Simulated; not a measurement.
Bk III, configuration [Rn] 5f9.

All-electron calculation, scalar-relativistic Kohn-Sham, LDA (Slater exchange, Perdew-Wang correlation), spin-unpolarised, spherical densities, point nucleus. Program: a radial shooting solver on a logarithmic mesh with Libxc functionals.

Energy parts (eV):
| part | energy |
|---|---|
| total | -872427.06 |
| kinetic | 1053450.64 |
| electron-nucleus | -2233073.03 |
| Hartree | 320921.27 |
| exchange-correlation | -13725.94 |

Orbitals (lengths in bohr, moments of r in powers of bohr; r(max) is where P^2 peaks; r(90%) holds 90 % of the orbital's charge):
[
 {"orbital": "1s", "occ.": "2", "eigenvalue (eV)": "-132289.5", "<r>": "0.01258", "r(max)": "0.007341", "r(90%)": "0.0234", "<1/r>": "136.0"},
 {"orbital": "2s", "occ.": "2", "eigenvalue (eV)": "-25260.27", "<r>": "0.05278", "r(max)": "0.04438", "r(90%)": "0.0827", "<1/r>": "32.06"},
 {"orbital": "2p", "occ.": "6", "eigenvalue (eV)": "-20548.68", "<r>": "0.05001", "r(max)": "0.03858", "r(90%)": "0.0819", "<1/r>": "25.85"},
 {"orbital": "3s", "occ.": "2", "eigenvalue (eV)": "-6494.236", "<r>": "0.1364", "r(max)": "0.1261", "r(90%)": "0.201", "<1/r>": "11.74"},
 {"orbital": "3p", "occ.": "6", "eigenvalue (eV)": "-5204.172", "<r>": "0.1420", "r(max)": "0.1304", "r(90%)": "0.213", "<1/r>": "10.02"},
 {"orbital": "3d", "occ.": "10", "eigenvalue (eV)": "-4181.811", "<r>": "0.1295", "r(max)": "0.1068", "r(90%)": "0.200", "<1/r>": "9.235"},
 {"orbital": "4s", "occ.": "2", "eigenvalue (eV)": "-1714.032", "<r>": "0.2937", "r(max)": "0.2801", "r(90%)": "0.420", "<1/r>": "5.140"},
 {"orbital": "4p", "occ.": "6", "eigenvalue (eV)": "-1293.988", "<r>": "0.3190", "r(max)": "0.3023", "r(90%)": "0.460", "<1/r>": "4.446"},
 {"orbital": "4d", "occ.": "10", "eigenvalue (eV)": "-905.2908", "<r>": "0.3300", "r(max)": "0.3048", "r(90%)": "0.487", "<1/r>": "4.014"},
 {"orbital": "4f", "occ.": "14", "eigenvalue (eV)": "-504.4426", "<r>": "0.3215", "r(max)": "0.2617", "r(90%)": "0.495", "<1/r>": "3.677"},
 {"orbital": "5s", "occ.": "2", "eigenvalue (eV)": "-399.9783", "<r>": "0.6002", "r(max)": "0.5733", "r(90%)": "0.846", "<1/r>": "2.364"},
 {"orbital": "5p", "occ.": "6", "eigenvalue (eV)": "-266.4012", "<r>": "0.6795", "r(max)": "0.6406", "r(90%)": "0.966", "<1/r>": "2.017"},
 {"orbital": "5d", "occ.": "10", "eigenvalue (eV)": "-135.5123", "<r>": "0.7895", "r(max)": "0.7175", "r(90%)": "1.15", "<1/r>": "1.686"},
 {"orbital": "6s", "occ.": "2", "eigenvalue (eV)": "-68.9768", "<r>": "1.326", "r(max)": "1.209", "r(90%)": "1.89", "<1/r>": "0.9986"},
 {"orbital": "6p", "occ.": "6", "eigenvalue (eV)": "-38.1125", "<r>": "1.672", "r(max)": "1.470", "r(90%)": "2.42", "<1/r>": "0.7716"},
 {"orbital": "5f", "occ.": "9", "eigenvalue (eV)": "-17.8608", "<r>": "1.223", "r(max)": "0.8984", "r(90%)": "1.99", "<1/r>": "1.102"}
]

The highest occupied level is 5f at -17.861 eV. The density falls to 0.001 e/bohr^3 at r = 3.61 bohr. For comparison, the ionisation energy in NIST's Atomic Spectra Database is 21.6 eV (semi-empirical). In exact Kohn-Sham theory the highest level is minus the ionisation energy, but local and semilocal functionals leave it too shallow, through self-interaction and a potential that decays too fast; potentials with the right tail come closer.

Beside tabulated values, note that spin-unpolarised runs miss the spin-polarisation part of the exchange energy of open shells, and scalar-relativistic runs lack spin-orbit coupling.

Cost: the run behind this took 0.2 s on one thread (processor not recorded).
